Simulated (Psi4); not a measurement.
CH4N, doublet, at a GFN2-xTB geometry.

Here is a job for Psi4.
```
memory 2 GB

molecule mol {
0 2
C     0.050903    0.606579    0.040885
N     0.002142   -0.786418    0.062737
H    -0.956248    1.058042    0.013970
H    -0.493302   -1.148417   -0.751663
H     0.585541    0.964132    0.922197
H     0.543592    0.991691   -0.868973
}

set {
  basis 6-31g**
  reference uks
}

energy('revpbe')
print_variables()
```

What total energy does REVPBE/6-31G** (Psi4) give?

-95.1637 Eh

Give the dipole moment at the level REVPBE/6-31G**.

1.92 D

Predict the number of basis functions from REVPBE/6-31G**.

50

These values belong to the state on which the SCF converged, which isn't shown to be the lowest.
